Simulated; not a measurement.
Trial structure: BHN (intended: SMILES [B]=N), positions of B1 and N2 exchanged.

```xyz
3

B     -0.0829     0.0008    -0.0019
N      1.1577    -0.0448     0.0256
H     -1.0748     0.0440    -0.0237
```
Charge 0, spin multiplicity 2.

The numbers are results of frozen-core CCSD(T)/def2-TZVP, unrestricted, not measurements.

After 7 energy evaluations the energy has fallen by 18.5 kcal/mol and it keeps the bonding that the shown geometry already has, which is not the intended one. The end point (C∞v): minimum.

Final geometry:
Bonds (Å): B1–N2 1.318, B1–H3 1.175; angles (°): N2–B1–H3 180.0.

Another start of this set ends 18.2 kcal/mol lower at this level (the intended structure, SMILES [B]=N; C∞v). At the end point <S²> of the reference = 0.79. This linear structure has bending modes that are not degenerate, as happens for one component of a Π or Δ state; one real determinant describes such a state only in part. The multiplicity was held at 2; other spin states were not compared, and one may lie lower. Bonds are judged by distance (1.2 times the sum of covalent radii, 1.32 for bridging hydrogen, 1.5 where pieces are held stiffly; atoms across a flat four-ring of two O, N, S or halogen bridges, and doubly bridged s-block atoms, are not joined).
